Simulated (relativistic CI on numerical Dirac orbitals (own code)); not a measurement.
# Calculated levels, Bk³¹⁺

Method of calculation: Dirac-Coulomb-Breit CI, orbitals from a KLI potential per configuration, model QED, unscaled Slater integrals (own radial code, finite nucleus).

Configurations in the expansion (outside the closed core [Kr] 4d10): 4f14.5s2.5p4, 4f14.5s.5p5, 4f14.5s2.5p3.5d, 4f14.5p6, 4f14.5s.5p4.5d, 4f14.5s2.5p3.5f, 4f14.5s2.5p3.5g, 4f14.5s.5p4.5f, 4f13.5s2.5p5, 4f14.5p5.5d, 4f14.5s.5p3.5d2, 4f14.5s2.5p3.6s, 4f14.5s.5p4.5g, 4f14.5s2.5p2.5d.5f, 4f14.5s2.5p3.6p, 4f14.5p5.5f, 4f13.5s2.5p4.5d, 4f14.5p5.6s, 4f14.5s.5p3.5d.6s, 4f14.5s.5p4.6s, 4f14.5s2.5p3.6d, 4f14.5s2.5p2.5f.6s, 4f14.5s2.5p2.5d2, 4f14.5s2.5p.5d3, 4f14.5s.5p2.5d3, 4f14.5s2.5p.5d2.5f, 4f14.5s2.5p.5d2.5g, 4f14.5s.5p2.5d2.5f, 4f14.5p4.5d2, 4f14.5p3.5d3, 4f14.5p3.5d2.5f, 4f14.5p3.5d2.5g, 4f14.5s2.5p2.6s2, 4f14.5s2.5p.5d.6s2, 4f14.5s.5p2.5d.6s2, 4f14.5s2.5p.5f.6s2, 4f14.5s2.5p.5g.6s2, 4f14.5s.5p2.5f.6s2. Double excitations out of closed p, d and f shells are left out; levels of such configurations are missing from the list, as are those of other unlisted configurations, and high levels can miss mixing partners. These lack a partner that the ground configuration has and come out too high: 4f13.5s2.5p4.5d, 4f14.5s2.5p3.6s, 4f14.5s.5p4.5g, 4f14.5s2.5p3.6p, 4f14.5s.5p4.6s.

The lowest level is 4f14.5s2.5p4 3P_2, with 68 % of that term; Hund's rules for 4f14.5s2.5p4 give 3P with J = 2, in agreement.

```csv
No.,Configuration,Term,J,E (cm⁻¹),%,Lifetime (s),jj configuration (%)
1,4f14.5s2.5p4,3P,2,0,68,,5p3/2^2 (99)
2,4f14.5s2.5p4,1S,0,51450,63,1.72e-01,5p3/2^2 (99)
3,4f14.5s2.5p4,3P,1,772968,99,1.03e-07,5p1/2 5p3/2^3 (99)
4,4f14.5s2.5p4,1D,2,797663,68,1.74e-07,5p1/2 5p3/2^3 (99)
5,5p3(2P°).5d,3D°,2,948379,31,6.94e-11,5p3/2 5d3/2 (98)
6,5p3(2P°).5d,3P°,0,963616,61,5.80e-07,5p3/2 5d3/2 (99)
7,5p3(2P°).5d,3D°,1,967207,31,2.83e-11,5p3/2 5d3/2 (97)
8,5p3(2P°).5d,3F°,3,969758,28,1.37e-09,5p3/2 5d3/2 (96)
9,5p3(2P°).5d,3F°,4,1095460,50,3.54e-05,5p3/2 5d5/2 (99)
10,5p3(2D°).5d,3D°,2,1113586,32,6.33e-12,5p3/2 5d5/2 (94)
11,5p3(2P°).5d,3D°,3,1179220,40,1.56e-12,5p3/2 5d5/2 (94)
12,5p3(4S°).5d,3D°,1,1197337,36,2.64e-12,5p3/2 5d5/2 (96)
13,4f14.5s.5p5,3P°,2,1421227,89,1.92e-12,5s 5p3/2^3 (89)
14,4f14.5s.5p5,1P°,1,1491566,50,1.11e-12,5s 5p3/2^3 (86)
15,4f14.5s2.5p4,3P,0,1591239,63,3.27e-08,5p3/2^4 (98)
16,5p3(2D°).5d,3D°,1,1696117,46,1.15e-11,5p1/2 5p3/2^2 5d3/2 (96)
17,5p3(2D°).5d,3F°,2,1696294,44,9.95e-11,5p1/2 5p3/2^2 5d3/2 (97)
18,5p3(4S°).5d,5D°,0,1699138,52,3.85e-11,5p1/2 5p3/2^2 5d3/2 (96)
19,5p3(2D°).5d,3F°,3,1717142,32,3.77e-11,5p1/2 5p3/2^2 5d3/2 (96)
20,5p3(2D°).5d,3G°,4,1740252,50,4.18e-07,5p1/2 5p3/2^2 5d3/2 (98)
21,5p3(2P°).5d,3F°,2,1772029,64,7.15e-12,5p1/2 5p3/2^2 5d3/2 (96)
22,5p3(2D°).5d,3D°,3,1814772,48,4.93e-13,5p1/2 5p3/2^2 5d3/2 (85)
23,5p3(2D°).5d,3P°,2,1820454,36,4.28e-13,5p1/2 5p3/2^2 5d3/2 (91)
24,5p3(2D°).5d,3S°,1,1825334,36,3.93e-13,5p1/2 5p3/2^2 5d3/2 (88)
25,5p3(4S°).5d,5D°,4,1836935,52,1.36e-07,5p1/2 5p3/2^2 5d5/2 (99)
26,5p3(4S°).5d,3D°,3,1837542,50,4.36e-12,5p1/2 5p3/2^2 5d5/2 (89)
27,5p3(2P°).5d,3D°,1,1868360,43,5.09e-13,5p1/2 5p3/2^2 5d3/2 (71)
28,5p3(2D°).5d,3F°,4,1868582,70,4.06e-07,5p1/2 5p3/2^2 5d5/2 (98)
29,5p3(2D°).5d,3G°,5,1876903,99,4.27e-07,5p1/2 5p3/2^2 5d5/2 (99)
30,5p3(4S°).5d,3D°,1,1878591,37,1.63e-12,5p1/2 5p3/2^2 5d5/2 (70)
31,5p3(2D°).5d,1S°,0,1879628,48,1.11e-11,5p1/2 5p3/2^2 5d5/2 (93)
32,5p3(2P°).5d,3D°,2,1923121,44,9.10e-11,5p1/2 5p3/2^2 5d5/2 (99)
33,5p2(1S).5d2(3F),3F,2,1924261,39,2.19e-11,5p1/2^2 5d3/2^2 (98)
34,5p3(2P°).5d,1F°,3,1940495,36,1.17e-09,5p1/2 5p3/2^2 5d5/2 (99)
35,5p3(4S°).5d,3D°,2,1966576,43,1.49e-12,5p1/2 5p3/2^2 5d5/2 (94)
36,5p3(2D°).5d,3S°,1,1974823,33,1.15e-12,5p1/2 5p3/2^2 5d5/2 (91)
37,5p2(1S).5d2(3P),3P,0,1976305,57,1.68e-11,5p1/2^2 5d3/2^2 (96)
38,5p3(2D°).5d,1F°,3,1995549,47,1.14e-12,5p1/2 5p3/2^2 5d5/2 (92)
39,5p3(2D°).5d,3P°,2,2007669,40,8.18e-13,5p1/2 5p3/2^2 5d5/2 (92)
40,5p2(1S).5d2(3F),3F,3,2090014,31,4.03e-12,5p1/2^2 5d3/2 5d5/2 (94)
41,5p2(1S).5d2(1G),1G,4,2111154,23,5.38e-12,5p1/2^2 5d3/2 5d5/2 (89)
42,5p2(1S).5d2(3P),3P,2,2111789,22,3.51e-12,5p1/2^2 5d3/2 5d5/2 (93)
43,5p2(1S).5d2(3P),3P,1,2121558,35,3.19e-12,5p1/2^2 5d3/2 5d5/2 (93)
44,4f14.5s.5p5,3P°,0,2209426,86,1.10e-12,5s 5p1/2 5p3/2^4 (86)
45,5p2(1S).5d2(3F),3F,4,2254874,25,3.42e-12,5p1/2^2 5d5/2^2 (79)
```

Energies count from the lowest computed level; ° marks odd parity; lifetimes are radiative, by E1, M1, E2, M2, E3 decay to levels of this space only. Percentages are summed over parent terms; the parents shown are those of the largest component, closed shells are left out there. Filled j subshells are mostly left out of the jj labels.

The mean weight of the leading LS term, summed over parents, in these 45 levels is 48 %, and that of the leading jj configuration (from the same eigenvectors) 93 %, so jj coupling describes them better and the LS labels are nominal.

At this charge energies of transitions that change n are usually good to better than 1 %, and those within a shell (Δn = 0) to a few per cent.

LS names give the leading component of a level, which can be under half, so a name can repeat, a term be missing and a line seem to break the LS rules.

The run behind this needed 19 s on one thread of Intel Xeon 6975P-C (Granite Rapids). The host was shared with other jobs.
